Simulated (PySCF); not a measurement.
# How methods differ on the ionisation energy of Lr

Lr [Rn] 5f14 7s2 7p1 [7p1/2^1, M_J = 1/2] → Lr⁺ [Rn] 5f14 7s2, as a difference of total energies. Calculation: PySCF 2.14, in dyall-v2z with one added diffuse shell each of s, p, d, f type (27s24p18d13f, 280 functions); the two-component X2C-1e Hamiltonian. Correlated levels: [Xe] 4f14 5d10 frozen; the 244 highest virtual spinors dropped. "Screened" scales the spin-orbit matrix elements by Boettger's factors to mimic the two-electron term; Breit and QED terms are absent.

```csv
method,ionisation energy (eV)
GHF (screened spin-orbit),4.659
GMP2 (screened spin-orbit),4.657
GCCSD (screened spin-orbit),4.869
```

For comparison: 4.96 ± 0.05 eV (measured; NIST Atomic Spectra Database, ionization energies).
